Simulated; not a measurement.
Results of a calculation; reference values are marked as such.
Correlation energies from several functionals, in hartree. Species: H 1s1; Hs2+ [Rn] 5f14 6d5 7s1; Zn+ [Ar] 3d10 4s1; Li+ [He]. Code: a radial shooting solver on a logarithmic mesh with Libxc functionals. Model: non-relativistic Kohn-Sham, exchange-only PBE, spin-polarised, spherical densities, point nucleus. Every spin shell is full or empty, so the densities are truly spherical. Functionals are evaluated on that one density, not self-consistently.

PW92: H -0.021905; Hs2+ -11.557; Zn+ -2.6054; Li+ -0.13402
VWN5: H -0.021864; Hs2+ -11.602; Zn+ -2.6180; Li+ -0.13467
PZ: H -0.022044; Hs2+ -11.567; Zn+ -2.6005; Li+ -0.13340
Wigner: H 0; Hs2+ -5.6337; Zn+ -1.5233; Li+ -0.10132
Chachiyo: H -0.021933; Hs2+ -11.440; Zn+ -2.5654; Li+ -0.13077
PBEsol: H -0.0075831; Hs2+ -7.7690; Zn+ -1.5743; Li+ -0.055835
P86: H -0.0023198; Hs2+ -7.8080; Zn+ -1.5586; Li+ -0.044514
PW91: H -0.0062502; Hs2+ -7.4735; Zn+ -1.4926; Li+ -0.049843
OP (B88): H 0; Hs2+ -5.8054; Zn+ -1.3475; Li+ -0.060356
TPSS: H 0; Hs2+ -6.9787; Zn+ -1.3759; Li+ -0.045125
SCAN: H 0; Hs2+ -7.0453; Zn+ -1.3902; Li+ -0.040187
r2SCAN: H 0; Hs2+ -7.0448; Zn+ -1.3981; Li+ -0.040187
B95: H 0; Hs2+ -8.7513; Zn+ -1.6451; Li+ -0.049834
Tao-Mo: H 0; Hs2+ -6.8652; Zn+ -1.3100; Li+ -0.030572

Cost: 4 timed runs behind this needed 0.09 to 0.51 s of wall time each, on one thread (processor not recorded).
